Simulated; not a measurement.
Reactions of C2H7BFGa, SMILES `[BH2][GaH][CH2]CF`.

Program: an electronic-structure code. Geometries: PBE0-D4/def2-TZVP. ΔE: electronic, gas phase. CCSD(T)/CBS is the MP2 limit (def2-TZVPP, def2-QZVPP) plus CCSD(T) − MP2 in def2-TZVPP, frozen cores. This one scheme is used for every species. Functionals use def2-TZVPP. Elements past krypton have def2 core potentials. For Ga, Ge, I outer-core shells are correlated without core-valence functions, which leaves a few kJ/mol of doubt a bond. Scalar relativity is left out up to krypton. Each species was taken in one conformer, which may not be the lowest.

| reaction | CCSD(T)/CBS(def2) (kcal/mol) |
| --- | --- |
| `[BH2][GaH][CH2]CF` + `OI` → `[BH2][GaH][OH]` + `FCCI` | -42.6 |
| `[BH2][GaH][CH2]CF` + `C[SiH2]F` → `[BH2][GaH][CH2][SiH2]F` + `CCF` | -3.0 |
| `[BH2][GaH][CH2]CF` + `OCF` → `FCCOCF` + `[BH2][GaH2]` | 18.2 |
| `[BH2][GaH][CH2]CF` + `C=C(O)S` → `C=C(O)SCF` + `[BH2][GaH][CH3]` | 1.6 |
| `[BH2][GaH][CH2]CF` + H–F → `FCCF` + `[BH2][GaH2]` | ? |
| `[BH2][GaH][CH2]CF` + `C#COCC` → `[BH2][GaH][O]CC` + `C#CCCF` | ? |
| `[BH2][GaH][CH2]CF` + `[CH3][GeH3]` → `[BH2][GaH][GeH2][CH3]` + `CCF` | -10.7 |
| `[BH2][GaH][CH2]CF` + `OC(F)[SiH3]` → `FCOC(F)[SiH3]` + `[BH2][GaH][CH3]` | 3.9 |

Question: Fill in the missing values. (Estimate.)

Answer: the program gave: `[BH2][GaH][CH2]CF` + H–F → `FCCF` + `[BH2][GaH2]`: +21.9 kcal/mol; `[BH2][GaH][CH2]CF` + `C#COCC` → `[BH2][GaH][O]CC` + `C#CCCF`: -31.4 kcal/mol.

Largest T1 diagnostic: 0.015, for `[BH2][GaH][OH]`.

Wall times of runs on species here (2 to 13 atoms): PBE0-D4/def2-TZVPP single point (22 runs), 0.15 to 7.5 s each on 2 to 4 threads, plus one NVIDIA H100 GPU for one of the runs; PBE0-D4/def2-TZVP vibrational analysis (16 runs), 1.2 s to 2.4 min each on 2 to 4 threads, plus one NVIDIA H100 GPU for one of the runs. They ran on various AMD EPYC, Arm Neoverse and Intel Xeon processors (where recorded). Some hosts and some GPUs were shared, and the program was a development build.
